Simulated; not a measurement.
## Ligand exchange: C4H8Ge + C2HF3O2 → C3H6Ge + C3H3F3O2

Species: C4H8Ge `C#[C][GeH]([CH3])[CH3]`, singlet; C2HF3O2 (trifluoroacetic acid) `O=C(O)C(F)(F)F`, singlet; C3H6Ge `C#[C][GeH2][CH3]`, singlet; C3H3F3O2 `COC(=O)C(F)(F)F`, singlet. The partners trade CH3 for H: Ge–CH3 and O–H bonds give way to Ge–H and O–CH3.

Shapes, held fixed at every level: PBE0-D4/def2-TZVP. Flexible molecules stand in one conformer, not always the lowest. Programs: an electronic-structure code. Electronic energies: no zero-point or thermal term.

```tsv
level	kind	ΔE (kJ/mol)	less CCSD(T)/def2-TZVPP
PBE-D4/def2-TZVPP	GGA	+70.4	-2.4
B3LYP-D4/def2-TZVPP	global hybrid	+66.2	-6.6
PBE0-D4/def2-TZVPP	global hybrid	+72.2	-0.6
wB97X-V/def2-TZVPP	range-separated hybrid	+66.3	-6.5
B2PLYP/def2-TZVPP	double hybrid	+68.6	-4.2
MP2/def2-TZVPP	perturbation theory	+80.3	+7.5
CCSD/def2-TZVPP	coupled cluster or CI	+72.4	-0.4
CCSD(T)/def2-TZVPP	coupled cluster or CI	+72.8	0.0
```

The highest level, CCSD(T)/def2-TZVPP, gives ΔE = +72.8 kJ/mol; the levels span +66.2 to +80.3. The column of differences is taken from that level and isn't an error. No measured value is set beside it here. Relativity is left out for Ge. Outer-core shells of Ge are correlated, in sets that cover them unevenly.

Time and hardware: 27 timed runs behind this (inputs of 8 to 13 atoms) took 1.8 s to 3.3 min of wall time each (median 4.8 s), on 2 to 4 threads of various AMD EPYC and Arm Neoverse processors, plus one NVIDIA H100 GPU for 13 of the runs. The hosts and some GPUs were shared with other jobs. The program was a development build.
